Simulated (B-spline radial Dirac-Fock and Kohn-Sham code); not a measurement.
**X-ray form factors of dubnium in several charge states**

Level of theory: Dirac-Fock densities; a radial B-spline solver.

Configurations: Db [Rn] 5f14 6d3 7s2; Db³⁺ [Rn] 5f14 6d2; Db⁵⁺ [Rn] 5f14; Db³¹⁺ [Xe] 4f14 5d6; Db³²⁺ [Xe] 4f14 5d5. The first column is f₀ of Db, the others are differences from it.

```tsv
s (Å⁻¹)	Db	Δ Db³⁺	Δ Db⁵⁺	Δ Db³¹⁺	Δ Db³²⁺
0	105.000	-3.000	-5.000	-31.000	-32.000
0.05	103.463	-2.372	-4.182	-29.613	-30.604
0.1	99.658	-1.127	-2.455	-26.256	-27.222
0.15	94.942	-0.195	-0.947	-22.273	-23.199
0.2	90.051	+0.187	-0.078	-18.385	-19.257
0.25	85.205	+0.223	+0.272	-14.790	-15.595
0.3	80.485	+0.137	+0.329	-11.541	-12.270
0.35	75.963	+0.047	+0.262	-8.679	-9.326
0.4	71.705	-0.010	+0.162	-6.238	-6.799
0.45	67.756	-0.034	+0.073	-4.228	-4.702
0.5	64.130	-0.037	+0.009	-2.630	-3.019
0.6	57.819	-0.015	-0.046	-0.511	-0.742
0.7	52.598	+0.004	-0.044	+0.520	+0.417
0.8	48.249	+0.010	-0.025	+0.860	+0.849
0.9	44.577	+0.007	-0.008	+0.814	+0.859
1	41.430	+0.001	+0.001	+0.589	+0.657
1.1	38.688	-0.003	+0.005	+0.312	+0.380
1.2	36.254	-0.005	+0.006	+0.055	+0.108
1.4	32.027	-0.003	+0.003	-0.287	-0.279
1.6	28.367	+0.001	+0.001	-0.392	-0.420
```

Values without a named source are computed, but for edge energies of neutral atoms, which are taken from tables.
